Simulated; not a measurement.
CH$_{8}$N$_{2}$OSi (`NC(O)N[SiH3]`). The species carries charge 0 and has multiplicity 1.

```
atom   x (Å)   y (Å)   z (Å)
  N1  -0.882  -0.155  -1.856
  C2  -0.229   0.359  -0.680
  O3   0.948   1.018  -1.092
  N4   0.107  -0.617   0.312
 Si5   0.371  -0.191   1.968
  H6  -0.293  -0.855  -2.297
  H7  -1.758  -0.598  -1.605
  H8  -0.922   1.071  -0.207
  H9   0.714   1.546  -1.863
 H10   0.697  -1.346  -0.070
 H11   1.647   0.521   2.264
 H12   0.356  -1.447   2.760
 H13  -0.755   0.694   2.366
```

(1) List the harmonic frequencies (cm⁻¹, unscaled) at PBE0-D4/def2-TZVP. (Estimate.)

(2) Is this a minimum?

(3) Give the ideal-gas thermochemistry at 298.15 K and 1 bar (rigid rotor, harmonic oscillator; point group C1, symmetry number 1).

(4) And at 400, 500, 600, 800 and 1000 K?

Answers

(1) The program gave: 57, 113, 189, 262, 378, 426, 447, 552, 582, 680, 710, 839, 902, 926, 962, 974, 982, 1093, 1138, 1217, 1300, 1358, 1410, 1469, 1642, 2199, 2225, 2231, 3005, 3512, 3572, 3607, 3836.

(2) Yes, all 33 modes are real.

(3) Zero-point energy 267.9 kJ/mol; H(298) − E = 289.5 kJ/mol; entropy 348.2 J/(mol·K), of which translation 165.3, rotation 111.5, vibration 71.3; G(298) − E = 185.7 kJ/mol. Modes under 100 cm⁻¹ are hindered rotations or soft bends, so the harmonic entropy is rough.

(4) 
```json
{"T (K)": "400", "H − E (kJ/mol)": "302.7", "S (J/mol/K)": "386.2", "G − E (kJ/mol)": "148.3"}
{"T (K)": "500", "H − E (kJ/mol)": "318.3", "S (J/mol/K)": "420.8", "G − E (kJ/mol)": "107.9"}
{"T (K)": "600", "H − E (kJ/mol)": "335.9", "S (J/mol/K)": "452.8", "G − E (kJ/mol)": "64.2"}
{"T (K)": "800", "H − E (kJ/mol)": "375.8", "S (J/mol/K)": "510.0", "G − E (kJ/mol)": "-32.2"}
{"T (K)": "1000", "H − E (kJ/mol)": "420.4", "S (J/mol/K)": "559.7", "G − E (kJ/mol)": "-139.3"}
```

Wall times of runs on this molecule (13 atoms): PBE0-D4/def2-TZVP relaxation, 39 s; PBE0-D4/def2-TZVP vibrational analysis, 3.2 min. They ran on 4 threads of Arm Neoverse V1 (where recorded). Some hosts were shared with other jobs. The program was a development build.
